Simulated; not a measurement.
These are the eigenvalues of the occupied orbitals of an atom or ion with whole-number occupations (hartree). Method: Dirac Kohn-Sham, PBE, spin-unpolarised, spherical densities, finite nucleus; Fermi nuclear charge, rms radius of each element as measured or else 0.836 A^(1/3) + 0.57 fm; computed with a radial shooting solver on a logarithmic mesh with Libxc functionals.

| orbital | eigenvalue |
|---|---|
| 1s1/2 | -6533.361 |
| 2s1/2 | -1309.617 |
| 2p1/2 | -1274.568 |
| 2p3/2 | -932.9490 |
| 3s1/2 | -347.9060 |
| 3p1/2 | -330.8351 |
| 3p3/2 | -248.7747 |
| 3d3/2 | -221.9200 |
| 3d5/2 | -207.4117 |
| 4s1/2 | -97.57124 |
| 4p1/2 | -89.28764 |
| 4p3/2 | -66.17670 |
| 4d3/2 | -53.22995 |
| 4d5/2 | -49.38819 |
| 4f5/2 | -32.36707 |
| 4f7/2 | -31.25029 |
| 5s1/2 | -24.39999 |
| 5p1/2 | -20.76153 |
| 5p3/2 | -14.30890 |
| 5d3/2 | -8.99756 |
| 5d5/2 | -8.06989 |
| 6s1/2 | -4.08108 |
| 6p1/2 | -2.83649 |
| 5f5/2 | -1.91214 |
| 5f7/2 | -1.73159 |
| 6p3/2 | -1.60790 |
| 7s1/2 | -0.29878 |
| 6d3/2 | -0.26932 |
| 6d5/2 | -0.18819 |

Which element is it, and in what charge state? The configuration may be excited. Open shells, if any, are shared by 2j + 1.

Answer. Z = 109, meitnerium, charge 0: Mt in [Rn] 5f14 6d7 7s2. The list shows which subshells hold electrons but not how many an open one holds; the 1s level, -6533.4 hartree, gives Z - s = 114.3 by -(Z - s)^2/2, which with screening and relativity narrows Z to a few neighbours, and the depths of the outer levels then fix element, charge and occupations together.

The calculation behind this needed 3.6 s (wall time) on one thread (processor not recorded).
